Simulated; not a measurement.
Reactions of H$_{3}$InOZn (`[OH][InH][ZnH]`).

Program: an electronic-structure code. Geometries: PBE0-D4/def2-TZVP. ΔE: electronic, gas phase. CBS: MP2 limit from def2 TZ/QZ plus the TZ coupled-cluster correction, frozen cores. This one scheme is used for every species. Elements past krypton have def2 core potentials. For In outer-core shells are correlated without core-valence functions, which leaves a few kJ/mol of doubt a bond. Scalar relativity is left out up to krypton. One conformer a species, not always the lowest.

Problem. Order these by ΔE at CCSD(T)/CBS, lowest first. (An estimate is asked.)
A. `[OH][InH][ZnH]` + CH₃OH → `[CH3][ZnH]` + `[OH][InH][OH]`
B. `[OH][InH][ZnH]` + `CCCS` → `S[CH2][ZnH]` + `C[CH2][InH][OH]`
C. `[OH][InH][ZnH]` + `C[SiH2]N` → `C[SiH2][NH][ZnH]` + `[OH][InH2]`
D. `[OH][InH][ZnH]` + `OCC1CO1` → `[ZnH][CH2]C1CO1` + `[OH][InH][OH]`
E. `[OH][InH][ZnH]` + CH₃SH → `C[S][ZnH]` + `[OH][InH2]`
F. `[OH][InH][ZnH]` + `BC([SiH3])Cl` → `B[CH]([SiH3])[ZnH]` + `[OH][InH][Cl]`
G. `[OH][InH][ZnH]` + `[OH][Al]([F])[Cl]` → `[OH][Al]([F])[ZnH]` + `[OH][InH][Cl]`
H. `[OH][InH][ZnH]` + `CB(C)N[SiH3]` → `[OH][InH][NH][SiH3]` + `C[B](C)[ZnH]`

Solution. F (-165.5 kJ/mol), A (-50.5 kJ/mol), D (-40.5 kJ/mol), E (-13.7 kJ/mol), C (+30.5 kJ/mol), G (+65.1 kJ/mol), B (+81.0 kJ/mol), H (+202.7 kJ/mol).

Largest T1 diagnostic: 0.017, for `[OH][InH][OH]`.

Wall-clock times of runs on species here (5 to 15 atoms): PBE0-D4/def2-TZVP relaxation (22 runs), 2.7 to 69 s each on 2 to 4 threads, plus one NVIDIA H100 GPU for one of the runs; PBE0-D4/def2-TZVP vibrational analysis (19 runs), 7.5 s to 4.8 min each on 2 to 4 threads. They ran on various AMD EPYC, Arm Neoverse and Intel Xeon processors (where recorded). Some hosts and some GPUs were shared with other jobs. The program was a development build.
